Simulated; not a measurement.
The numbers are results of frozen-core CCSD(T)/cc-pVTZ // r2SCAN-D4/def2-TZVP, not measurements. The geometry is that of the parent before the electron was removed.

Input:
```yaml
crystal:
  periodic: [false, false, false]
  atoms:
    - { symbol: N, position_ang: [1.661251, 0.264285, -0.560965] }
    - { symbol: C, position_ang: [0.682982, -0.302721, 0.02773] }
    - { symbol: Si, position_ang: [-1.08595, 0.226688, -0.370112] }
    - { symbol: H, position_ang: [2.558303, -0.121688, -0.247477] }
    - { symbol: H, position_ang: [0.833161, -1.103487, 0.773383] }
    - { symbol: H, position_ang: [-1.738556, 0.701933, 0.878732] }
    - { symbol: H, position_ang: [-1.845898, -0.956515, -0.853676] }
    - { symbol: H, position_ang: [-1.074283, 1.295202, -1.393403] }
basis:
  gaussian: { orbitals: cc-pVTZ }
correlation:
  method: ccsd_t
total_charge: 1
magnetization:
  spin_polarized: true
  initial_magnetization: 1
```

Output:

```
WARN dft: RAYON_NUM_THREADS=2 ignored (pool sized by the plan → 2); use --threads N
Functional definition: HF
937 factors; integrals over basis functions are off by at most 8.4e-4 eV
mean field evaluation 1: about -10440.6839 eV, gradient 2.5e1 eV
mean field evaluation 2: about -10440.6917 eV, gradient 2.5e1 eV
mean field evaluation 4: about -10444.2737 eV, gradient 4.1e0 eV
mean field evaluation 8: about -10444.9793 eV, gradient 7.5e-1 eV
mean field evaluation 16: about -10445.0225 eV, gradient 1.0e-4 eV
mean field evaluation 32: about -10443.8306 eV, gradient 8.4e0 eV
mean field evaluation 64: about -10443.0599 eV, gradient 6.2e0 eV
mean field evaluation 96: about -10441.9729 eV, gradient 6.9e-1 eV
mean field evaluation 128: about -10439.1280 eV, gradient 2.4e1 eV
mean field evaluation 160: about -10442.1867 eV, gradient 1.0e0 eV
mean field -10445.02254609 eV, -383.8474986783 hartree, gradient 2.9e-6 eV, S^2 0.879355; 7 other end points of the search recorded, 0 dependent functions left out
determinant -10445.02254609 eV, -383.8474986783 hartree, with singles and doubles -10458.50189003 eV, -384.3428554314 hartree
determinant -10443.63123060 eV, -383.7963687769 hartree, with singles and doubles -10456.63980483 eV, -384.2744250626 hartree
determinant -10441.97766288 eV, -383.7356012842 hartree, with singles and doubles -10455.75013462 eV, -384.2417302854 hartree
determinant -10441.96514379 eV, -383.7351412160 hartree, with singles and doubles -10455.81291921 eV, -384.2440375766 hartree
7 core orbitals not correlated
reference -10445.02254609 eV, -383.8474986783 hartree; 9, 8 occupied and 148, 149 virtual orbitals, 937 factors
second order -11.83418951 eV of doubles, -0.00000000 eV of singles
cycle   1  -13.25156907 eV  change    -1.0e0 eV  update   2.7e-2
cycle   2  -13.28415033 eV  change   -3.3e-2 eV  update   9.5e-3
cycle   3  -13.29099452 eV  change   -6.8e-3 eV  update   6.0e-3
cycle   4  -13.30292910 eV  change   -1.2e-2 eV  update   4.3e-3
cycle   5  -13.31259766 eV  change   -9.7e-3 eV  update   2.3e-3
cycle   6  -13.31481261 eV  change   -2.2e-3 eV  update   8.4e-4
cycle   7  -13.31517756 eV  change   -3.6e-4 eV  update   2.7e-4
cycle   8  -13.31518250 eV  change   -4.9e-6 eV  update   1.2e-4
cycle   9  -13.31505659 eV  change    1.3e-4 eV  update   5.6e-5
cycle  10  -13.31497569 eV  change    8.1e-5 eV  update   2.5e-5
cycle  11  -13.31498176 eV  change   -6.1e-6 eV  update   1.2e-5
perturbative correction -0.57728634 eV, -0.0212148818 hartree
Total energy: -10458.91481420 eV, -384.3580301147 hartree
```

Cost: roughly 4 core-minutes.
